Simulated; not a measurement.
All-electron atom: Ta II in [Xe] 4f14 5d3 6s1. All-electron calculation, non-relativistic Kohn-Sham, LDA (Slater exchange, Perdew-Wang correlation), spin-polarised, spherical densities, point nucleus; open shells are filled with parallel spins first (spin-orbit coupling, left out, can overturn this in heavy ions); relativity is left out, which matters for an element this heavy. Program: a radial shooting solver on a logarithmic mesh with Libxc functionals.

Radial electron density D(r) = 4 pi r^2 rho(r):

r (bohr),D(r) (e/bohr),spin D(r)
0.002362,13.80,0.000579
0.00275,17.68,0.000738
0.003201,22.43,0.000932
0.003727,28.16,0.00116
0.004373,35.31,0.00144
0.005091,43.12,0.00173
0.005927,51.78,0.00203
0.0069,60.98,0.00231
0.008097,70.72,0.00254
0.009426,79.33,0.00264
0.01097,86.48,0.00255
0.01277,91.40,0.00221
0.01487,93.53,0.00159
0.01745,92.72,0.000650
0.02032,89.85,-0.000352
0.02365,86.58,-0.00113
0.02754,85.17,-0.00112
0.03231,88.09,0.000618
0.03762,96.11,0.00492
0.04379,108.1,0.0128
0.05098,120.4,0.0252
0.05935,128.3,0.0424
0.06965,127.8,0.0656
0.08108,119.6,0.0908
0.09439,109.2,0.115
0.1099,103.9,0.132
0.129,107.9,0.130
0.1501,115.9,0.0994
0.1748,117.6,0.0439
0.2035,105.9,-0.0105
0.2369,84.69,-0.0205
0.278,66.20,0.0503
0.3236,62.35,0.171
0.3767,68.77,0.262
0.4386,73.33,0.242
0.5146,66.63,0.107
0.5991,51.20,-0.0141
0.6975,34.93,0.0183
0.812,23.58,0.274
0.9453,17.63,0.703
1.109,14.25,1.19
1.291,11.37,1.55
1.503,8.251,1.73
1.75,5.399,1.74
2.054,3.229,1.60
2.391,1.987,1.37
2.784,1.273,1.09
3.24,0.8177,0.774
3.772,0.4871,0.479
4.427,0.2405,0.240
5.154,0.1001,0.1000
6,0.03266,0.0327
6.985,0.008061,0.00806
8.197,0.001311,0.00131
9.542,0.0001612,0.000161

D(r) has 4 maxima, at r = 0.0154, 0.0638, 0.167, 0.439 bohr, and minima at 0.0273, 0.112, 0.311 bohr, inside which lie 1.96, 11.46, 30.11 electrons.

Run time: the calculation behind this took 0.43 s on one thread (processor not recorded).
